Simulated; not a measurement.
Species: Bk4+. Configuration: [Rn] 5f7.

Method: scalar-relativistic Kohn-Sham, XLYP, spin-unpolarised, spherical densities, finite nucleus; Fermi nuclear charge, rms radius 5.82 fm (estimated from 0.836 A^(1/3) + 0.57 fm); computed with a radial shooting solver on a logarithmic mesh with Libxc functionals.

Energy parts (hartree):
| part | energy |
|---|---|
| total | -32047.8777 |
| kinetic | 38543.4909 |
| electron-nucleus | -81751.0214 |
| Hartree | 11680.5839 |
| exchange-correlation | -520.9312 |

Orbitals (lengths in bohr, moments of r in powers of bohr; r(max) is where P^2 peaks; r(90%) holds 90 % of the orbital's charge):
orbital  occ.  eigenvalue (hartree)    r(max)  r(90%)      <r>
1s          2             -4855.408  0.007360  0.0235  0.01260
2s          2             -928.1957   0.04444  0.0828  0.05284
2p          6             -756.6858   0.03857  0.0819  0.04999
3s          2             -239.5861    0.1262   0.201   0.1365
3p          6             -192.5525    0.1303   0.212   0.1419
3d         10             -154.9274    0.1068   0.200   0.1295
4s          2             -64.14565    0.2802   0.420   0.2939
4p          6             -48.80947    0.3021   0.460   0.3188
4d         10             -34.49354    0.3047   0.487   0.3298
4f         14             -19.74331    0.2618   0.495   0.3214
5s          2             -15.86350    0.5740   0.846   0.6007
5p          6             -10.98813    0.6403   0.963   0.6784
5d         10              -6.15627    0.7160    1.14   0.7850
5f          7              -1.74015    0.8806    1.74    1.113
6s          2              -3.56989     1.198    1.83    1.296
6p          6              -2.35950     1.428    2.26    1.580

The highest occupied level is 5f at -47.352 eV. Summed over all electrons, <r^2> = 45.95 bohr^2, which gives a Langevin (diamagnetic) susceptibility term of -36.4 x 10^-6 cm^3/mol. The density falls to 0.001 e/bohr^3 at r = 3.27 bohr. The electron density at the nucleus is 1.055e+07 e/bohr^3 (large components only).

The run behind this took 0.23 s on one thread of Arm Neoverse N1. The host was shared with other jobs, which can slow a run.
